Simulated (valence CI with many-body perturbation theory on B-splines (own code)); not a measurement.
## Md⁷⁰⁺: electric-dipole lines

Calculated by relativistic CI+MBPT: three valence electrons over a frozen Dirac-Fock core [Ar] 3d10, radial functions for each j: 11 s, 11 p, 10 d, 8 f, 5 g, 2 h, with the one-electron correlation potential Σ1 (screened to all orders), the two-electron term Σ2, the three-electron term Σ3, Breit, model QED; selected single and double excitations, second order for the rest, scaled by the run's own slope (own B-spline code, finite nucleus).

No measured spectrum was set against this ion. As an estimate, large intervals hold to a few tenths of a per cent, small ones and those within an open d or f shell to about a per cent.

Lines 1 to 50 of 573 in falling wavelength, among levels below 18422 × 10³ cm⁻¹, chosen from the strongest by gf and those to the six lowest levels. Wavelengths and rates use the calculated energies. Electric multipoles are in the length gauge, E1 and E2 with the static RPA response of the core. Weak lines are less certain than strong ones. Lines between different terms over intervals too small for the method are left out, as are lines whose strength nearly cancels. Where a level lies close to another of its J and parity, the split of strength between their lines is uncertain. The highest levels of a list are the least certain.

Levels are named by their leading jj configuration (3d3/2^4 stands for four electrons in 3d with j = 3/2), which in mixed levels can hold well under half, so a name can repeat and another be missing. Letters in brackets count levels of one name in rising energy.

```tsv
λ vac (Å)	Upper	Lower	A (s⁻¹)	S (a.u.) with core polarisation	S without
137.9	(4s^2 5p1/2) J=1/2	(4s^2 5s) J=1/2	3.82e+10	9.89e-02	1.00e-01
80.71	(4s 4p1/2 4p3/2) J=3/2 [a]	(4s^2 4p3/2) J=3/2	6.80e+09	7.05e-03	7.42e-03
78.58	(4p1/2 4d3/2 4d5/2) J=9/2	(4s 4d3/2 4d5/2) J=7/2 [b]	2.22e+10	5.32e-02	5.60e-02
76.96	(4p1/2 4d3/2 4f5/2) J=9/2	(4s 4d3/2 4f5/2) J=7/2 [a]	4.67e+10	1.05e-01	1.10e-01
76.21	(4p1/2 4p3/2 4d5/2) J=7/2 [b]	(4s 4p3/2 4d5/2) J=5/2 [b]	3.38e+10	5.90e-02	6.21e-02
75.96	(4p1/2 4p3/2 4f7/2) J=11/2	(4s 4p3/2 4f7/2) J=9/2 [b]	4.38e+10	1.14e-01	1.19e-01
75.06	(4p1/2 4d5/2^2) J=9/2	(4s 4d5/2^2) J=7/2	4.42e+10	9.23e-02	9.71e-02
75.03	(4s 4p1/2 4f5/2) J=7/2	(4s^2 4f5/2) J=5/2	5.07e+10	8.45e-02	8.87e-02
74.86	(4p1/2 4p3/2 4f7/2) J=9/2 [b]	(4s 4p3/2 4f7/2) J=7/2 [b]	3.59e+10	7.44e-02	7.82e-02
74.54	(4s 4p1/2 4d5/2) J=7/2	(4s^2 4d5/2) J=5/2	4.66e+10	7.62e-02	8.01e-02
74.00	(4s 4p1/2 4p3/2) J=5/2	(4s^2 4p3/2) J=3/2	4.07e+10	4.88e-02	5.14e-02
73.80	(4s 4p1/2 4f7/2) J=9/2	(4s^2 4f7/2) J=7/2	6.20e+10	1.23e-01	1.29e-01
73.75	(4p1/2 4d3/2 4d5/2) J=9/2	(4s 4d3/2 4d5/2) J=9/2	2.65e+10	5.26e-02	5.53e-02
73.18	(4p1/2 4d5/2^2) J=5/2	(4s 4d5/2^2) J=3/2	4.28e+10	4.97e-02	5.22e-02
72.18	(4s 4p1/2 4f7/2) J=7/2 [b]	(4s^2 4f7/2) J=7/2	4.83e+10	7.17e-02	7.53e-02
71.89	(4s 4p1/2 4f5/2) J=5/2 [b]	(4s^2 4f5/2) J=5/2	4.74e+10	5.21e-02	5.48e-02
71.18	(4s 4p1/2 4f7/2) J=5/2	(4s^2 4f7/2) J=7/2	5.83e+10	6.23e-02	6.54e-02
70.74	(4p1/2^2 4p3/2) J=3/2	(4s 4p1/2 4p3/2) J=3/2 [b]	4.38e+10	3.06e-02	3.22e-02
70.68	(4s 4p1/2 4d5/2) J=5/2 [b]	(4s^2 4d5/2) J=5/2	4.63e+10	4.85e-02	5.09e-02
70.60	(4p1/2 4p3/2 4d3/2) J=7/2	(4s 4p3/2 4d3/2) J=7/2	3.91e+10	5.43e-02	5.71e-02
70.30	(4s 4p1/2^2) J=1/2	(4s^2 4p1/2) J=1/2	9.51e+10	3.26e-02	3.42e-02
69.90	(4p1/2^2 4d5/2) J=5/2	(4s 4p1/2 4d5/2) J=3/2	4.82e+10	4.88e-02	5.13e-02
69.32	(4p1/2 4p3/2 4f5/2) J=9/2	(4s 4p3/2 4f5/2) J=9/2	3.78e+10	6.22e-02	6.54e-02
69.29	(4p1/2 4d5/2^2) J=3/2	(4s 4d5/2^2) J=5/2	7.92e+10	5.20e-02	5.47e-02
68.97	(4p1/2^2 4d5/2) J=5/2	(4s 4p1/2 4d5/2) J=5/2 [b]	5.96e+10	5.79e-02	6.09e-02
68.94	(4p1/2 4d5/2^2) J=5/2	(4s 4d5/2^2) J=5/2	4.91e+10	4.76e-02	5.01e-02
68.81	(4p1/2^2 4f5/2) J=5/2	(4s 4p1/2 4f5/2) J=3/2	6.08e+10	5.86e-02	6.16e-02
68.79	(4p1/2 4p3/2 4f7/2) J=7/2 [a]	(4s 4p3/2 4f7/2) J=5/2 [a]	4.65e+10	5.98e-02	6.27e-02
68.64	(4p1/2 4d3/2^2) J=3/2	(4s 4d3/2^2) J=5/2	7.93e+10	5.07e-02	5.33e-02
68.52	(4p1/2^2 4f5/2) J=5/2	(4s 4p1/2 4f5/2) J=5/2 [b]	7.24e+10	6.90e-02	7.25e-02
68.27	(4p1/2^2 4f7/2) J=7/2	(4s 4p1/2 4f7/2) J=5/2	8.35e+10	1.05e-01	1.10e-01
67.94	(4p1/2 4d5/2^2) J=7/2	(4s 4d5/2^2) J=9/2	8.30e+10	1.03e-01	1.08e-01
67.55	(4p1/2 4p3/2 4f7/2) J=5/2 [b]	(4s 4p3/2 4f7/2) J=3/2	7.93e+10	7.24e-02	7.59e-02
67.55	(4p1/2 4d5/2^2) J=9/2	(4s 4d5/2^2) J=9/2	4.50e+10	6.85e-02	7.20e-02
67.38	(4p1/2^2 4f7/2) J=7/2	(4s 4p1/2 4f7/2) J=7/2 [b]	8.34e+10	1.01e-01	1.06e-01
67.33	(4p1/2 4p3/2 4d5/2) J=3/2 [a]	(4s 4p3/2 4d5/2) J=5/2 [a]	8.59e+10	5.18e-02	5.44e-02
66.94	(4s 4p1/2 4p3/2) J=3/2 [b]	(4s^2 4p3/2) J=3/2	6.27e+10	3.72e-02	3.90e-02
66.39	(4p1/2 4p3/2 4f7/2) J=7/2 [b]	(4s 4p3/2 4f7/2) J=9/2 [a]	7.45e+10	8.61e-02	9.05e-02
66.02	(4p1/2^2 4f7/2) J=7/2	(4s 4p1/2 4f7/2) J=9/2	1.20e+11	1.37e-01	1.44e-01
65.95	(4s 4p1/2 4p3/2) J=1/2	(4s^2 4p3/2) J=3/2	7.05e+10	2.00e-02	2.10e-02
65.92	(4p1/2 4p3/2 4f7/2) J=9/2 [b]	(4s 4p3/2 4f7/2) J=9/2 [a]	4.75e+10	6.72e-02	7.06e-02
65.90	(4p1/2^2 4f5/2) J=5/2	(4s 4p1/2 4f5/2) J=7/2	1.27e+11	1.07e-01	1.13e-01
65.80	(4p1/2^2 4d3/2) J=3/2	(4s 4p1/2 4d3/2) J=5/2	1.36e+11	7.66e-02	8.05e-02
65.66	(4p1/2^2 4d5/2) J=5/2	(4s 4p1/2 4d5/2) J=7/2	1.23e+11	1.03e-01	1.09e-01
65.65	(4p1/2 4d3/2 4d5/2) J=7/2 [b]	(4s 4d3/2 4d5/2) J=9/2	8.31e+10	9.29e-02	9.76e-02
65.60	(4p1/2 4p3/2 4f7/2) J=9/2 [a]	(4s 4p3/2 4f7/2) J=11/2	9.61e+10	1.34e-01	1.41e-01
65.53	(4p1/2 4p3/2 4f5/2) J=7/2 [b]	(4s 4p3/2 4f5/2) J=9/2	9.35e+10	1.04e-01	1.09e-01
64.73	(4p1/2 4p3/2 4d5/2) J=7/2 [a]	(4s 4p3/2 4d5/2) J=9/2	1.00e+11	1.07e-01	1.13e-01
64.48	(4p1/2 4p3/2 4d5/2) J=5/2 [b]	(4s 4p3/2 4d5/2) J=7/2 [a]	6.09e+10	4.84e-02	5.08e-02
64.37	(4p1/2 4p3/2^2) J=3/2	(4s 4p3/2^2) J=5/2	1.06e+11	5.60e-02	5.89e-02
```

Run time: the calculation behind this took 3 min on one thread of Arm Neoverse N1. The host was shared with other jobs.
